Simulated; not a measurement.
Reaction (ligand exchange at the Si–O bond): `[SiH3][O][SbH2]` + `C=C[SiH2]N` → `C=C[SiH2]N[SiH3]` + `[OH][SbH2]`

Gas-phase electronic energies from the program, PBE0-D4/def2-TZVP geometries. CBS: MP2 limit from def2 TZ/QZ plus the TZ coupled-cluster correction, frozen cores. Functionals use def2-TZVPP. Elements past krypton have def2 core potentials. For Sb outer-core shells are correlated without core-valence functions, which leaves a few kJ/mol of doubt a bond. Each species was taken in one conformer, which may not be the lowest.

```tsv
species	BHLYP energy (Eh)
`[SiH3][O][SbH2]`	-607.94364
`C=C[SiH2]N`	-424.65524
`C=C[SiH2]N[SiH3]`	-715.38128
`[OH][SbH2]`	-317.19914
```

(1) Work out ΔE.

Largest T1 diagnostic among the species: 0.014.

Results:

(1) ΔE = (-715.38128) + (-317.19914) − (-607.94364) − (-424.65524) = 0.01846 Eh = +11.6 kcal/mol. CCSD(T)/CBS gives +9.9 kcal/mol.

From BLYP to BHLYP (50 % exact exchange), in def2-TZVPP and without D4, ΔE moves by +1.3 kcal/mol. In def2-TZVPP, CCSD(T) changes the Hartree–Fock value by −3.0 kcal/mol (the triples alone add −0.5 kcal/mol) and MP2 changes it by −2.8 kcal/mol.

Wall times of runs on species here (5 to 14 atoms): PBE0-D4/def2-TZVPP single point (4 runs), 1.1 to 6.5 s each; CCSD(T)/def2-TZVPP single point (4 runs), 12 s to 11 min each. They ran on 2 to 4 threads of Arm Neoverse V1 or Arm Neoverse V2 (where recorded). Some hosts were shared, so the times are rough. The program was a development build.
